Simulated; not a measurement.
Species: No LVIII. Configuration: [Kr] 4d9 (the NIST ground configuration).

Method: scalar-relativistic Kohn-Sham, PBEsol, spin-unpolarised, spherical densities, finite nucleus; Fermi nuclear charge, rms radius 5.9 fm (estimated from 0.836 A^(1/3) + 0.57 fm); computed with a radial shooting solver on a logarithmic mesh with Libxc functionals.

Energy parts (hartree):
part                       energy
total                 -34097.9920
kinetic                42679.6791
electron-nucleus      -83031.3504
Hartree                 6687.6623
exchange-correlation    -433.9830

Orbitals (lengths in bohr, moments of r in powers of bohr; r(max) is where P^2 peaks; r(90%) holds 90 % of the orbital's charge):
1s: occ. 2; eigenvalue (hartree) -5620.903; r(90%) 0.0218; <r> 0.01162; r(max) 0.006636
2s: occ. 2; eigenvalue (hartree) -1185.632; r(90%) 0.0765; <r> 0.04870; r(max) 0.04085
2p: occ. 6; eigenvalue (hartree) -966.9387; r(90%) 0.0770; <r> 0.04691; r(max) 0.03613
3s: occ. 2; eigenvalue (hartree) -389.9291; r(90%) 0.184; <r> 0.1252; r(max) 0.1163
3p: occ. 6; eigenvalue (hartree) -330.1681; r(90%) 0.196; <r> 0.1315; r(max) 0.1215
3d: occ. 10; eigenvalue (hartree) -287.2631; r(90%) 0.185; <r> 0.1200; r(max) 0.09981
4s: occ. 2; eigenvalue (hartree) -174.7488; r(90%) 0.362; <r> 0.2549; r(max) 0.2497
4p: occ. 6; eigenvalue (hartree) -153.4511; r(90%) 0.390; <r> 0.2727; r(max) 0.2680
4d: occ. 9; eigenvalue (hartree) -136.5098; r(90%) 0.397; <r> 0.2726; r(max) 0.2647
4f: occ. 0; eigenvalue (hartree) -122.1284; r(90%) 0.369; <r> 0.2497; r(max) 0.2164
5s: occ. 0; eigenvalue (hartree) -97.98259; r(90%) 0.615; <r> 0.4434; r(max) 0.4539
5p: occ. 0; eigenvalue (hartree) -88.60059; r(90%) 0.659; <r> 0.4734; r(max) 0.4877
5d: occ. 0; eigenvalue (hartree) -80.74497; r(90%) 0.684; <r> 0.4856; r(max) 0.5015

The highest occupied level is 4d at -3714.6 eV. The electron density at the nucleus is 1.632e+07 e/bohr^3 (large components only). The density falls to 0.001 e/bohr^3 at r = 0.79 bohr. Summed over all electrons, <r^2> = 1.764 bohr^2, which gives a Langevin (diamagnetic) susceptibility term of -1.4 x 10^-6 cm^3/mol. For comparison, the ionisation energy in NIST's Atomic Spectra Database is 3705 eV (theoretical). In exact Kohn-Sham theory the highest level is minus the ionisation energy, but local and semilocal functionals leave it too shallow, through self-interaction and a potential that decays too fast; potentials with the right tail come closer.

Beside tabulated values, note that spin-unpolarised runs miss the spin-polarisation part of the exchange energy of open shells, and scalar-relativistic runs lack spin-orbit coupling.

The run behind this took 0.13 s of wall time on one thread (processor not recorded).
